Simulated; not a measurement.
The numbers below are computed, except where a source is named.
Species: the hassium ion Hs4+. Configuration: [Rn] 5f14 6d4 (the NIST ground configuration).

Code: a radial shooting solver on a logarithmic mesh with Libxc functionals. Model: Dirac Kohn-Sham, Slater X-alpha with alpha = 0.91, spin-unpolarised, spherical densities, finite nucleus; open shells fill j = l - 1/2 first; Fermi nuclear charge, rms radius 5.97 fm (estimated from 0.836 A^(1/3) + 0.57 fm).

Energy parts (eV):
part                   energy
total             -1171511.02
kinetic            1608267.05
electron-nucleus  -3176628.15
Hartree             419964.46
exchange            -23114.38

Orbitals (lengths in bohr, moments of r in powers of bohr; r(max) is where P^2 peaks):
orbital	occ.	eigenvalue (eV)	r(max)	small-component weight
1s1/2	2	-173931.5	0.005806	1.88e-01
2s1/2	2	-34827.33	0.03710	4.60e-02
2p1/2	2	-33912.18	0.02474	4.65e-02
2p3/2	4	-25025.98	0.03605	3.61e-02
3s1/2	2	-9284.618	0.1062	1.61e-02
3p1/2	2	-8834.408	0.09682	1.62e-02
3p3/2	4	-6700.276	0.1188	1.31e-02
3d3/2	4	-5983.643	0.09002	1.30e-02
3d5/2	6	-5601.249	0.09551	1.23e-02
4s1/2	2	-2632.306	0.2349	6.23e-03
4p1/2	2	-2413.127	0.2291	6.16e-03
4p3/2	4	-1812.082	0.2696	4.96e-03
4d3/2	4	-1466.331	0.2555	4.73e-03
4d5/2	6	-1365.138	0.2662	4.48e-03
4f5/2	6	-909.2793	0.2185	4.13e-03
4f7/2	8	-879.7994	0.2230	4.02e-03
5s1/2	2	-689.4797	0.4699	2.31e-03
5p1/2	2	-593.1015	0.4751	2.21e-03
5p3/2	4	-425.4840	0.5528	1.72e-03
5d3/2	4	-283.7942	0.5745	1.48e-03
5d5/2	6	-259.4520	0.5972	1.38e-03
5f5/2	6	-94.9570	0.6563	9.46e-04
5f7/2	8	-90.2323	0.6696	9.07e-04
6s1/2	2	-152.1737	0.9480	6.43e-04
6p1/2	2	-119.1644	1.002	5.54e-04
6p3/2	4	-86.7435	1.197	3.84e-04
6d3/2	4	-48.6376	1.446	2.33e-04
6d5/2	0	-45.7467	1.519	2.12e-04

The highest occupied level is 6d3/2 at -48.638 eV. The electron density at the nucleus is 2.46e+07 e/bohr^3. The density falls to 0.001 e/bohr^3 at r = 3.28 bohr.

Cost: the run behind this needed 0.27 s on one thread (processor not recorded).
